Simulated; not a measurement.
Task: Coulomb parameter of the 4f shell of the gadolinium ion Gd2+ in the model configuration [Xe] 4f6 5d2, as a second difference U = [E(n + 0.25) + E(n - 0.25) - 2 E(n)] / (0.25)^2 with all orbitals relaxed. "Bare": the charge of the atom changes with n. "Screened": the 5d shell takes up the change at fixed total charge, which measures U(4f,4f) + U(5d,5d) - 2 U(4f,5d). Calculated with a radial shooting solver on a logarithmic mesh with Libxc functionals: scalar-relativistic Kohn-Sham, SCAN, spin-unpolarised, spherical densities, finite nucleus; meta-GGA in the generalised Kohn-Sham scheme; Fermi nuclear charge, rms radius 5.1569 fm. Estimate both.

Result: U(bare) = 17.867 eV, U(screened by 5d) = 5.614 eV, against the Slater integral F0(4f,4f) = 30.971 eV with frozen orbitals.

Timing: 5 timed runs behind this took 0.12 s of wall time each, on one thread (processor not recorded).
